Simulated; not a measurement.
Values are calculated unless marked as measured or tabulated.
Task: These are the eigenvalues of the occupied orbitals of an atom or ion with whole-number occupations (eV). Level of theory: scalar-relativistic Kohn-Sham, BLYP, spin-polarised, spherical densities, finite nucleus; Fermi nuclear charge, rms radius of each element as measured or else 0.836 A^(1/3) + 0.57 fm (a radial shooting solver on a logarithmic mesh with Libxc functionals).

1s up: -104153.8
1s down: -104153.8
2s up: -19163.75
2s down: -19163.74
2p up: -16160.67
2p down: -16160.64
3s up: -4772.130
3s down: -4772.110
3p up: -3928.015
3p down: -3927.992
3d up: -3142.761
3d down: -3142.739
4s up: -1188.889
4s down: -1188.854
4p up: -912.5517
4p down: -912.5154
4d up: -616.7124
4d down: -616.6723
4f up: -296.9382
4f down: -296.8952
5s up: -266.5236
5s down: -266.4318
5p up: -183.8847
5p down: -183.7949
5d up: -93.3748
5d down: -93.2231
6s up: -58.4587
6s down: -57.8203
6p up: -39.1857
6p down: -38.4805

Which element is it, and in what charge state? The configuration may be excited. Open shells, if any, are filled with parallel spins first.

Result: Z = 88, radium, charge +3: Ra3+ in [Hg] 6p5. The list shows which subshells hold electrons but not how many an open one holds; the 1s level, -3827.6 hartree, gives Z - s = 87.5 by -(Z - s)^2/2, which with screening and relativity narrows Z to a few neighbours, and the depths of the outer levels then fix element, charge and occupations together.

Cost: the run behind this took 0.33 s on one thread (processor not recorded).
